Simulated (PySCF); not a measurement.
CH9NSSi2.
Z-matrix (Å and degrees, PBE0-D3(BJ)/def2-SVP geometry), rows numbered from 1:
```
C 
S   1  1.8217
Si  2  2.1452  1  100.65
Si  3  2.3448  2  107.01  1  -177.99
N   4  1.7363  3  107.01  2  -170.40
H   1  1.0993  2  111.28  3   -62.16
H   1  1.0993  2  111.32  3    60.59
H   1  1.0987  2  106.85  3   179.23
H   3  1.5018  2  110.70  1    61.49
H   3  1.4990  2  110.77  1   -56.46
H   4  1.5038  3  108.18  2   -43.94
H   4  1.4946  3  110.20  2    72.73
H   5  1.0140  4  119.19  3    54.85
H   5  1.0146  4  119.35  3  -164.63
```

Jobs on this species (14 atoms, 66 electrons) with PySCF (density fitting). Hardware of each: one thread, Arm Neoverse V1 (aarch64), on a shared host. The host was shared with other jobs, so the times are rough. Peak memory is the resident size of the whole Python process, interpreter and libraries included.

| level and settings | work | basis functions | SCF cycles | wall time | peak memory |
| --- | --- | --- | --- | --- | --- |
| PBE0/STO-3G | shieldings, charges and field gradients | 46 | ? | ? | ? |
| PBE0/pcSseg-0 | shieldings, charges and field gradients | 75 | 12 | 6.8 s | 0.47 GiB |
| PBE0-D3(BJ)/def2-SVP, grid level 1 | geometry optimisation from a GFN2-xTB start shaken at random | 127 | 49 | 53 s | 0.53 GiB |
| PBE0/IGLO-III | shieldings, charges and field gradients | 292 | 13 | 43 s | 1.1 GiB |
| PBE0/def2-TZVP | shieldings, charges and field gradients | 227 | 13 | 32 s | 0.92 GiB |
| BP86/pcSseg-1 | shieldings | 151 | 13 | 19 s | 0.80 GiB |
| B97-2/pcSseg-1 | shieldings | 151 | 12 | 14 s | 0.83 GiB |
| LC-wPBE/pcSseg-1 | shieldings | 151 | 13 | 26 s | 0.78 GiB |
| WP04/pcSseg-1 | shieldings | 151 | 13 | 14 s | 0.83 GiB |

Q: Fill in the missing figures.

A: 
- PBE0/STO-3G; shieldings, charges and field gradients: 4.0 s, 0.39 GiB, 11 SCF cycles

Q: What do all jobs in the table cost together?

A: About 3.5 min; the longest takes about 25 % of that, and about 13 times as long as the shortest.
